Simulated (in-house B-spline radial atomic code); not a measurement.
Response and correlation of Rn LXXXI (Rn80+)

Closed shell [He] 2s2 (2p1/2)2. Computed with an all-electron radial atomic-structure program (B-spline basis): Dirac-Hartree-Fock, relativistic RPA (time-dependent Dirac-Hartree-Fock) for the response and second-order many-body perturbation theory for correlation, no-pair Dirac-Coulomb Hamiltonian, finite nucleus.

The shells are closed in jj coupling only; the real ground state mixes other jj configurations.

```tsv
multipole (bohr³, bohr⁵, bohr⁷)	uncoupled	coupled RPA
dipole	2.8124e-05	2.9265e-05
quadrupole	8.5535e-08	9.0007e-08
octupole	3.9136e-10	?
```

(1) What is the coupled octupole polarisability?

(2) Which subshells carry the dipole polarisability?

(3) What does the dipole shielding factor come to?

Dipole polarisability at imaginary frequency:

| u (Eh) | α(iu) (bohr³) |
| --- | --- |
| 0 | 2.927e-05 |
| 36.5 | 2.746e-05 |
| 109 | 1.926e-05 |
| 219 | 1.141e-05 |
| 364 | 7.337e-06 |
| 729 | 3.624e-06 |
| 1460 | 1.405e-06 |
| 3640 | 3.104e-07 |

(4) What dispersion coefficients follow for two such ions (the dispersion part alone)?

Lowest J = 1 odd-parity excitations:

| energy (eV) | oscillator strength | leading channel | weight |
| --- | --- | --- | --- |
| 3409.3 | 0.358 | 2s1/2 → p3/2 | 1.0 |
| 15015 | 0.0313 | 2p1/2 → s1/2 | 0.999 |
| 15496 | 0.291 | 2s1/2 → p1/2 | 0.999 |
| 16121 | 1.03 | 2p1/2 → d3/2 | 0.998 |
| 16381 | 0.254 | 2s1/2 → p3/2 | 0.999 |
| 20174 | 0.00733 | 2p1/2 → s1/2 | 1.0 |
| 20579 | 0.0985 | 2s1/2 → p1/2 | 0.976 |
| 20629 | 0.19 | 2p1/2 → d3/2 | 0.976 |

Second-order correlation energy by the highest angular momentum of the excited pair (hartree): s -0.0282, p -0.1581, d -0.07645, f -0.01462, g -0.004286, h -0.001707, i -0.0008036, k -0.0004308.

(5) What is the second-order correlation energy at the partial-wave limit?

Results:

(1) 3.9557e-10 atomic units, +1 % against the uncoupled value.

(2) 2s1/2 86.4 %, 2p1/2 13.3 %, 1s1/2 0.2 %.

(3) The dipole shielding factor is 0.070, against the exact N/Z = 6/86 = 0.070 of the non-relativistic theorem.

(4) C6 = (3/π)∫α(iu)²du = 1.166e-07 hartree·bohr⁶ and C8 = 2.399e-09 hartree·bohr⁸.

(5) The listed waves sum to -0.28458 hartree; extrapolating the increments as (l + 1/2)⁻⁴ gives -0.28546 hartree, -1.29 eV per electron.

Time and hardware: the run behind this took 0.5 s (wall time) on one thread (processor not recorded).
